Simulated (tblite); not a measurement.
C6H5S2 (doublet state).
Structure used (GFN2-xTB), in Å, numbered top down from 1:
```xyz
13
C6H5S2 angstrom
C      3.256   -0.014   -0.151
C      1.951   -0.089   -0.452
C      0.764   -0.124   -0.769
C     -0.615   -0.265   -1.018
C     -1.563    0.678   -0.259
C     -2.314   -0.389    0.466
S     -3.572   -0.306    1.473
S     -1.413   -1.768   -0.125
H      3.999   -0.412   -0.819
H      3.582    0.435    0.770
H     -0.846   -0.381   -2.077
H     -1.037    1.346    0.427
H     -2.196    1.288   -0.906
```

Computed geometry: GFN2-xTB, gas phase. This method treats the open shell by occupation alone, without spin polarisation.

Masses are those of the commonest isotopes; rigid-rotor values at the optimised geometry. 

(1) What are A, B and C (MHz)?

(2) Classify the top.

(3) Is it planar, by Δ = Ic − Ia − Ib?

(4) Give the other two planar moments, Paa and Pbb, and the rms extents of the mass along the axes.

(5) List the rotational levels J(Ka,Kc) to J = 2 (cm⁻¹).

Answers

(1) Ia = 133.98, Ib = 748.94, Ic = 787.01 u·Å²; 505379 MHz·u·Å²/I gives A = 3772, B = 674.8, C = 642.1 MHz.

(2) A near-prolate asymmetric top: κ = (2 × 674.8 − 3772 − 642.1)/(3772 − 642.1) = -0.98.

(3) Not planar: Δ = Ic − Ia − Ib = -95.91 u·Å². For a rigid frame Δ = −2 Σ m c², so Σ m c² = 47.96 u·Å² lies off the ab plane: 10.10 from hydrogen and 37.86 from heavier atoms. The atom farthest from that plane is 1.95 Å away.

(4) Paa = Σ m a² = (Ib + Ic − Ia)/2 = 700.99 and Pbb = Σ m b² = (Ia + Ic − Ib)/2 = 86.03 u·Å². With the mass M = 140.98 u, the rms extents √(P/M) along a, b and c are 2.23, 0.78, 0.58 Å.

(5) Above 0(0,0):
J = 1: 1(0,1) 0.0439, 1(1,1) 0.1472, 1(1,0) 0.1483
J = 2: 2(0,2) 0.1318, 2(1,2) 0.2340, 2(1,1) 0.2373, 2(2,1) 0.5472, 2(2,0) 0.5472
The levels of one J sum to (2J + 1)J(J + 1)(A + B + C)/3.

For this open shell read J as N, the rotation without spin; fine and hyperfine splittings come on top. Its GFN2-xTB frequencies are all real (lowest 37 cm⁻¹). Zero-point vibration and centrifugal distortion are left out.

The run took 0.53 s on an Arm Neoverse V2 with one thread, no GPU (shared host). That covers the optimisation of the geometry.
